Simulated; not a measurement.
Input file:

```yaml
crystal:
  periodic: [false, false, false]
  atoms:
    - { symbol: Ga, position_ang: [0.012731, -0.441422, 0.023003] }
    - { symbol: Cl, position_ang: [-0.058531, -0.900258, 2.129837] }
    - { symbol: C, position_ang: [1.686744, -0.078853, -0.929307] }
    - { symbol: H, position_ang: [2.119505, -1.022801, -1.26827] }
    - { symbol: H, position_ang: [1.509242, 0.547461, -1.803019] }
    - { symbol: H, position_ang: [2.407261, 0.407523, -0.271759] }
    - { symbol: Cl, position_ang: [-1.907108, -0.476912, -0.957043] }
    - { symbol: H, position_ang: [-0.192769, 2.773653, 0.757267] }
    - { symbol: H, position_ang: [-0.128374, 2.44771, 1.426892] }
basis:
  gaussian: { orbitals: def2-SVP }
hamiltonian:
  xc: hf
neb:
  order_check: false
  images: 9
  f_tol: 0.05
  max_iterations: 60
  final_atoms:
    - { symbol: Ga, position_ang: [0.15493845, 1.08012386, -0.46352883] }
    - { symbol: Cl, position_ang: [0.14413508, 0.21689295, 2.54888496] }
    - { symbol: C, position_ang: [1.74004641, 0.05237439, -1.02453419] }
    - { symbol: H, position_ang: [1.57836197, -1.019129, -0.90172379] }
    - { symbol: H, position_ang: [1.94749814, 0.24437721, -2.08111511] }
    - { symbol: H, position_ang: [2.62426715, 0.34500809, -0.45488514] }
    - { symbol: Cl, position_ang: [-1.76860742, 0.00415705, -0.54919892] }
    - { symbol: H, position_ang: [0.00969294, 2.60641977, -0.16336459] }
    - { symbol: H, position_ang: [-0.98163171, -0.27412333, 2.1970666] }
  initial_path:
    images:
      - { positions_ang: [[0.012731, -0.441422, 0.023003], [-0.058531, -0.900258, 2.129837], [1.686744, -0.078853, -0.929307], [2.119505, -1.022801, -1.26827], [1.509242, 0.547461, -1.803019], [2.407261, 0.407523, -0.271759], [-1.907108, -0.476912, -0.957043], [-0.192769, 2.773653, 0.757267], [-0.128374, 2.44771, 1.426892]] }
      - { positions_ang: [[0.01047771, -0.35370403, 0.01811149], [-0.04751211, -0.7212161, 2.22157757], [1.69299863, -0.0619209, -0.94108581], [2.10614228, -1.02598836, -1.24634839], [1.52360538, 0.54077242, -1.83550068], [2.42259714, 0.43539686, -0.29630467], [-1.91292491, -0.38366744, -0.99066047], [-0.20252432, 2.56985869, 0.72367177], [-0.14415881, 2.25656987, 1.45414019]] }
      - { positions_ang: [[0.00822442, -0.26598607, 0.01321998], [-0.03649321, -0.54217421, 2.31331815], [1.69925326, -0.04498881, -0.95286461], [2.09277955, -1.02917573, -1.22442678], [1.53796877, 0.53408385, -1.86798237], [2.43793327, 0.46327072, -0.32085035], [-1.91874182, -0.29042288, -1.02427794], [-0.21227964, 2.36606437, 0.69007653], [-0.15994362, 2.06542974, 1.48138839]] }
      - { positions_ang: [[0.00597113, -0.1782681, 0.00832847], [-0.02547432, -0.36313231, 2.40505872], [1.70550789, -0.02805671, -0.96464342], [2.07941683, -1.03236309, -1.20250517], [1.55233215, 0.52739527, -1.90046405], [2.45326941, 0.49114458, -0.34539602], [-1.92455872, -0.19717831, -1.05789541], [-0.22203495, 2.16227006, 0.6564813], [-0.17572842, 1.87428961, 1.50863658]] }
      - { positions_ang: [[0.00371784, -0.09055013, 0.00343696], [-0.01445542, -0.18409041, 2.49679929], [1.71176252, -0.01112462, -0.97642223], [2.06605411, -1.03555045, -1.18058356], [1.56669554, 0.52070669, -1.93294573], [2.46860555, 0.51901844, -0.36994169], [-1.93037563, -0.10393375, -1.09151288], [-0.23179027, 1.95847575, 0.62288607], [-0.19151323, 1.68314949, 1.53588477]] }
      - { positions_ang: [[0.00146456, -0.00283217, -0.00145455], [-0.00343653, -0.00504851, 2.58853986], [1.71801715, 0.00580748, -0.98820104], [2.05269138, -1.03873782, -1.15866195], [1.58105892, 0.51401811, -1.96542742], [2.48394169, 0.5468923, -0.39448736], [-1.93619254, -0.01068919, -1.12513035], [-0.24154559, 1.75468144, 0.58929083], [-0.20729804, 1.49200936, 1.56313296]] }
      - { positions_ang: [[0.03215933, 0.21375904, -0.09386941], [0.02607779, 0.03933978, 2.58060888], [1.72242301, 0.01512086, -0.99546767], [1.9578255, -1.03481605, -1.10727432], [1.65434676, 0.46008993, -1.98856496], [2.51200678, 0.50651546, -0.40656692], [-1.90267552, -0.00771994, -1.00994406], [-0.19129789, 1.9250291, 0.43875975], [-0.36216477, 1.13878282, 1.68991969]] }
      - { positions_ang: [[0.06285411, 0.43035024, -0.18628426], [0.05559211, 0.08372807, 2.5726779], [1.72682886, 0.02443424, -1.0027343], [1.86295962, -1.03089429, -1.05588668], [1.72763461, 0.40616175, -2.01170249], [2.54007187, 0.46613862, -0.41864647], [-1.86915849, -0.0047507, -0.89475778], [-0.14105018, 2.09537677, 0.28822866], [-0.51703151, 0.78555628, 1.81670642]] }
      - { positions_ang: [[0.09354889, 0.64694145, -0.27869912], [0.08510644, 0.12811637, 2.56474692], [1.73123471, 0.03374763, -1.01000093], [1.76809374, -1.02697253, -1.00449905], [1.80092245, 0.35223357, -2.03484003], [2.56813696, 0.42576178, -0.43072603], [-1.83564147, -0.00178145, -0.77957149], [-0.09080248, 2.26572444, 0.13769758], [-0.67189824, 0.43232974, 1.94349315]] }
      - { positions_ang: [[0.12424367, 0.86353266, -0.37111397], [0.11462076, 0.17250466, 2.55681594], [1.73564056, 0.04306101, -1.01726756], [1.67322785, -1.02305076, -0.95311142], [1.8742103, 0.29830539, -2.05797757], [2.59620206, 0.38538493, -0.44280558], [-1.80212445, 0.0011878, -0.66438521], [-0.04055477, 2.4360721, -0.01283351], [-0.82676498, 0.07910321, 2.07027988]] }
      - { positions_ang: [[0.15493845, 1.08012386, -0.46352883], [0.14413508, 0.21689295, 2.54888496], [1.74004641, 0.05237439, -1.02453419], [1.57836197, -1.019129, -0.90172379], [1.94749814, 0.24437721, -2.08111511], [2.62426715, 0.34500809, -0.45488514], [-1.76860742, 0.00415705, -0.54919892], [0.00969294, 2.60641977, -0.16336459], [-0.98163171, -0.27412333, 2.1970666]] }
```

Command:

```bash
$ dft run input.yaml --threads 2 --pin off --max-ram 3072MiB --backend cpu --events-out ev --progress --plain --runs-dir out
```

Hardware: 2 threads of Intel(R) Xeon(R) 6975P-C (Granite Rapids), with other jobs on the host.

Roughly how long does this run take, and how much memory?

2 min, with a peak of 0.27 GiB, for 12 band iterations.
